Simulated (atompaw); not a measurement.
Logarithmic derivatives: As, PAW (atompaw)

atompaw 4.2.0.5 input, output lines left out:

```
As 33
GGA-PBE scalarrelativistic loggrid 1500 logderivrange -12 5 426
4 4 3 0 0 0
4 1 3
0 0 0
c
c
c
v
c
v
v
v
2
1.35 1.10 1.25 0.85
y
0.15
n
n
y
-2.55
n
custom rrkj vanderbiltortho sinc
bessel
1.35
1.35
1.05
1.35
1.25
1.35
```

The phase is arctan(r·u′/u) with u = r·R(r), unwrapped; energies in Ry, scanned from -12 to 5 Ry. A pole is an energy at which the radial function vanishes at the test radius. The pseudo phase is shifted by a multiple of π to meet the all-electron one at the reference energy, and phase errors are pseudo minus all-electron; the curves can meet again beyond the range given. Levels narrower than the energy grid can be missing from the lists of poles.

| channel | radius (bohr) | reference energy (Ry) | poles, all-electron | poles, pseudo | unbroken range about the reference energy with phases within 0.05 rad | phase error 1 Ry above the reference energy (rad) |
| --- | --- | --- | --- | --- | --- | --- |
| s | 1.36 | -1.07 | none | -3.34 | above -3.2 | -0.000 |
| p | 1.36 | -0.38 | -9.48 | -9.48 | the whole range | +0.000 |
| d | 1.36 | -2.99 | -2.32 | -2.32 | below 3.8 | +0.000 |

Note: ghost state, extra bound levels that the all-electron valence spectrum of the same l lacks: s at -45.3 eV. A true bound ghost makes a file unfit for plane-wave use.

Phases in the p channel:

```tsv
E (Ry)	all-electron	pseudo
-12.00	1.273	1.273
-11.76	1.258	1.259
-11.52	1.240	1.240
-11.28	1.215	1.215
-11.04	1.178	1.179
-10.80	1.118	1.119
-10.56	1.000	1.002
-10.32	0.681	0.683
-10.08	-0.458	-0.456
-9.84	-1.288	-1.288
-9.60	-1.514	-1.514
-9.36	-1.608	-1.608
-9.12	-1.660	-1.660
-8.88	-1.694	-1.694
-8.64	-1.718	-1.718
-8.40	-1.736	-1.736
-8.16	-1.751	-1.751
-7.92	-1.764	-1.764
-7.68	-1.775	-1.775
-7.44	-1.785	-1.785
-7.20	-1.794	-1.794
-6.96	-1.803	-1.803
-6.72	-1.811	-1.811
-6.48	-1.819	-1.819
-6.24	-1.827	-1.827
-6.00	-1.835	-1.835
-5.76	-1.843	-1.843
-5.52	-1.852	-1.851
-5.28	-1.860	-1.860
-5.04	-1.868	-1.868
-4.80	-1.877	-1.877
-4.56	-1.886	-1.886
-4.32	-1.896	-1.895
-4.08	-1.906	-1.905
-3.84	-1.916	-1.916
-3.60	-1.927	-1.927
-3.36	-1.939	-1.939
-3.12	-1.951	-1.951
-2.88	-1.965	-1.965
-2.64	-1.979	-1.979
-2.40	-1.994	-1.994
-2.16	-2.011	-2.011
-1.92	-2.029	-2.029
-1.68	-2.049	-2.049
-1.44	-2.071	-2.071
-1.20	-2.095	-2.095
-0.96	-2.121	-2.121
-0.72	-2.150	-2.150
-0.48	-2.183	-2.183
-0.24	-2.220	-2.220
0.00	-2.262	-2.262
0.24	-2.309	-2.309
0.48	-2.363	-2.363
0.72	-2.425	-2.425
0.96	-2.496	-2.495
1.20	-2.578	-2.576
1.44	-2.671	-2.669
1.68	-2.777	-2.775
1.92	-2.896	-2.892
2.16	-3.026	-3.021
2.40	-3.164	-3.158
2.64	-3.305	-3.298
2.88	-3.445	-3.437
3.12	-3.577	-3.568
3.36	-3.699	-3.689
3.60	-3.809	-3.799
3.84	-3.905	-3.895
4.08	-3.990	-3.980
4.32	-4.064	-4.054
4.56	-4.128	-4.118
4.80	-4.184	-4.174
```

Timing: the atompaw run behind this took 6 s (wall time) on one thread (processor not recorded).
